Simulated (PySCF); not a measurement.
Predicted microwave data (PBE0-D3(BJ)/def2-SVP geometry optimisation, gas phase in PySCF 2.14.0) for one isomer of C4H7ClSi:

- Rotational constants: A = 7202, B = 1024, C = 1001 MHz
- Dipole components: |μa| = 0.84 D, |μb| = 0.34 D, |μc| = 0.74 D
- Inertial defect: -58.61 u·Å²
- κ: -0.99

**Question.** Which structure is it? (One computed conformer of each.)
A. `[SiH3][C@@H]1C=C(Cl)C1`
B. `[CH:1]#[C:2][CH2:3][C@@H:4]([SiH3:5])[Cl:6]` with C2–C3–C4–Si5 65°
C. `[CH:1]#[C:2][C@@H:3]([SiH3:4])[CH2:5][Cl:6]` with C2–C3–C5–Cl6 -179°

**Answer.** A. It is [SiH3][C@@H]1C=C(Cl)C1. The candidates at the same level (rigid rotor, commonest isotopes):

```json
{"SMILES": "[SiH3][C@@H]1C=C(Cl)C1", "A (MHz)": "7202", "B (MHz)": "1024", "C (MHz)": "1001", "μa (D)": "0.84", "μb (D)": "0.34", "μc (D)": "0.74", "Δ (u·Å²)": "-58.61", "point group": "–", "rotor": "–"}
{"SMILES": "C#CC[C@@H]([SiH3])Cl", "A (MHz)": "3320", "B (MHz)": "1427", "C (MHz)": "1046", "μa (D)": "1.25", "μb (D)": "0.14", "μc (D)": "0.32", "Δ (u·Å²)": "-23.44", "point group": "C1", "rotor": "asymmetric top"}
{"SMILES": "C#C[C@@H]([SiH3])CCl", "A (MHz)": "3345", "B (MHz)": "1425", "C (MHz)": "1045", "μa (D)": "1.06", "μb (D)": "0.68", "μc (D)": "0.05", "Δ (u·Å²)": "-21.96", "point group": "C1", "rotor": "asymmetric top"}
```

`C#C[C@@H]([SiH3])CCl` has A 54 % too low; `C#CC[C@@H]([SiH3])Cl` has A 54 % too low. No structure here is proved a minimum.

Time and hardware: 3 timed runs behind this (PBE0-D3(BJ)/def2-SVP geometry optimisation; inputs of 13 atoms) took 22 to 59 s of wall time each, on one thread of Arm Neoverse V1 or Intel Xeon 6975P-C. The hosts were shared, so the times are rough.
